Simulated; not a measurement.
The gradient vanishes at this geometry of Cl2H4OSi2, reached from a start meant as Cl2H4OSi2.

```xyz
9

O      1.2977     0.0760     0.4602
Si    -0.7164     0.1063     0.5488
Si    -1.3495     0.1424    -1.6646
Cl    -0.8143    -1.6050     1.7601
Cl    -0.9125     1.6954     1.8613
H     -0.2169    -0.9244    -1.7222
H      1.6366    -0.7339     0.8993
H      1.3885    -0.0536    -0.5167
H     -0.3133     1.2965    -1.6263
```
Charge 0, spin multiplicity 1.

Q: Is this stationary point a minimum or a saddle point for PBE/def2-TZVP, restricted as run? Give the evidence from the Hessian.

A: Minimum. Modes (cm⁻¹): 93, 114, 135, 169, 176, 181, 217, 307, 346, 470, 503, 578, 607, 627, 749, 928, 1534, 1871, 1905, 3429, 3609. Another start of this set ends 231.7 kJ/mol lower at this level (the intended structure, SMILES O[Si]([SiH3])(Cl)Cl; Cs).
